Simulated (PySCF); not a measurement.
The PySCF input:
```python
from pyscf import gto, scf, dft

mol = gto.M(
    atom='''
Si   -0.090040    0.195510    0.407828
C    -0.755727    1.488077   -0.856975
C     1.599965   -0.209282   -0.503925
C    -0.688291   -1.620513    0.648148
H    -0.233322    0.830026    1.724738
H    -0.711558    1.098673   -1.870788
H    -1.791306    1.694049   -0.595595
H    -0.202650    2.423421   -0.819685
H     2.166872   -0.875856    0.136537
H     1.429006   -0.679395   -1.467207
H     2.132126    0.725844   -0.638977
H    -0.640590   -2.172695   -0.286850
H    -1.720290   -1.579545    0.989420
H    -0.103407   -2.151342    1.395333
''',
    basis='3-21g',
    charge=1,
    spin=1,
    verbose=4,
)

mf = dft.UKS(mol)
mf.xc = 'lda,vwn'
mf.kernel()
mf.analyze()
```

**Question.** Estimate the <S^2> that SVWN5/3-21G (PySCF) returns for this input.

**Answer.** 0.751

**Question.** Predict the nuclear repulsion energy from SVWN5/3-21G.

**Answer.** 172.7869 Eh

**Question.** Estimate the total energy that SVWN5/3-21G returns for this input.

**Answer.** -404.9895 Eh

**Question.** Give the HOMO energy at the level SVWN5/3-21G.

**Answer.** -12.78 eV

**Question.** Give the number of basis functions at the level SVWN5/3-21G.

**Answer.** 60

These values belong to the state on which the SCF converged, which isn't shown to be the lowest.
